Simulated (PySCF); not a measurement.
Match the calculated data to a structure.

All candidates are C7H10OSSi.

| technique | computed result |
| --- | --- |
| NMR, other nuclei | isotropic shieldings of nuclei other than C and H, by class: 63 (1 O), 419 (1 Si), -79 (1 S) ppm [GIAO PBE0/pcSseg-1] |
| Dipole | 1.71 D [PBE0/pcSseg-1] |
| 1H NMR | chemical shifts (computed TMS as zero) by class: 6.59 (1 H), 5.92 (1 H), 4.73 (2 H), 4.28 (3 H), 2.06 (3 H) ppm [GIAO PBE0/pcSseg-1] |
| 13C NMR | chemical shifts (computed TMS as zero) by class: 205.2 (1 C), 157.7 (1 C), 127.4 (1 C), 107.5 (1 C), 107.1 (1 C), 59.4 (1 C), 27.3 (1 C) ppm [GIAO PBE0/pcSseg-1] |
| Rotational structure | rotational constants A, B, C: 1.962, 0.310, 0.288 GHz [GFN2-xTB] |

The electronic properties come from PySCF, for the isolated species, density fitting. Levels stand in brackets. Isolated species at its GFN2-xTB geometry (one conformer only). Each NMR value is the plain mean over a class of atoms that symmetry, rotation or inversion makes alike.

Question: Which candidate is it?
A. `C/C=C/[SiH2]C#CC(=S)OC`
B. `[SiH3]COc1ccccc1S`
C. `Cc1sccc1/C=C\O[SiH3]`
D. `Cc1ccc(S)c(O[SiH3])c1`

Answer: A. It is `C/C=C/[SiH2]C#CC(=S)OC`. Numbering: `[CH3:1]/[CH:2]=[CH:3]/[SiH2:4][C:5]#[C:6][C:7](=[S:8])[O:9][CH3:10]`. Its formula, C7H10OSSi, gives 4 degrees of unsaturation: 0 rings and 4 π bonds in the structure found. 7 carbons fall into 7 classes; from least to most shielded: thiocarbonyl carbon [C7] (205.2 ppm), alkene CH carbon [C2] (157.7 ppm), alkene CH carbon [C3] (127.4 ppm), alkyne carbon [C6] (107.5 ppm), alkyne carbon [C5] (107.1 ppm), methoxy carbon [C10] (59.4 ppm), allylic carbon [C1] (27.3 ppm). Hydrogen classes from least to most shielded: 1 H on an alkene CH carbon, C2 (6.59 ppm), 1 H on an alkene CH carbon, C3 (5.92 ppm), 2 H on an SiH2 silicon, Si4 (4.73 ppm), 3 H on a methoxy carbon, C10 (4.28 ppm), 3 H on an allylic carbon, C1 (2.06 ppm). The other shieldings belong to: 63 ppm, oxygen bonded to 2 C [O9]; 419 ppm, SiH2 silicon [Si4]; -79 ppm, thiocarbonyl sulfur [S8]. The optimised geometry has point group C1 and is an asymmetric top.

The others, at the same levels:
- `Cc1ccc(S)c(O[SiH3])c1` fails: its computed 13C shifts are 154.6 (1 C), 139.1 (1 C), 132.2 (1 C), 130.2 (1 C), 127.9 (1 C), 118.5 (1 C), 23.5 (1 C) ppm, 1H shifts are 7.45 (1 H), 7.05 (1 H), 6.64 (1 H), 5.21 (3 H), 5.01 (1 H), 2.41 (3 H) ppm and rotational constant A is 1.103 GHz (against 1.962 GHz).
- `[SiH3]COc1ccccc1S` fails: its computed 13C shifts are 159.5 (1 C), 132.2 (1 C), 131.7 (1 C), 129.1 (1 C), 126.2 (1 C), 112.3 (1 C), 55.4 (1 C) ppm, 1H shifts are 7.51 (1 H), 7.24 (1 H), 7.17 (1 H), 6.82 (1 H), 5.15 (1 H), 4.18 (3 H), 3.87 (2 H) ppm and rotational constant A is 1.563 GHz (against 1.962 GHz).
- `Cc1sccc1/C=C\O[SiH3]` fails: its computed 13C shifts are 143.1 (1 C), 142.8 (1 C), 137.2 (1 C), 134.6 (1 C), 128.3 (1 C), 110.5 (1 C), 15.4 (1 C) ppm, 1H shifts are 8.14 (1 H), 6.81 (1 H), 6.43 (1 H), 5.84 (1 H), 5.14 (3 H), 2.54 (3 H) ppm and rotational constant A is 2.344 GHz (against 1.962 GHz).

Each candidate is one conformer, not necessarily the lowest. The conformers computed, where there is a choice (atom-mapped SMILES and torsion angles):
- `[CH3:1]/[CH:2]=[CH:3]/[SiH2:4][C:5]#[C:6][C:7](=[S:8])[O:9][CH3:10]`: C2–C3–Si4–C5 134°, C6–C7–O9–C10 -179°
- `[CH3:1][c:2]1[cH:3][cH:4][c:5]([SH:6])[c:7]([O:8][SiH3:9])[cH:10]1`: C5–C7–O8–Si9 180°, H–S6–C5–C4 180°
- `[SiH3:1][CH2:2][O:3][c:4]1[cH:5][cH:6][cH:7][cH:8][c:9]1[SH:10]`: Si1–C2–O3–C4 180°, C2–O3–C4–C5 0°, H–S10–C9–C8 180°
- `[CH3:1][c:2]1[s:3][cH:4][cH:5][c:6]1/[CH:7]=[CH:8]\[O:9][SiH3:10]`: C5–C6–C7–C8 -1°, C7–C8–O9–Si10 -176°

Time and hardware: 4 timed runs behind this (PBE0/pcSseg-1 NMR shielding; inputs of 20 atoms) needed 62 to 94 s of wall time each, on one thread of Arm Neoverse N1 or Arm Neoverse V1. The hosts were shared with other jobs, which can slow a run.
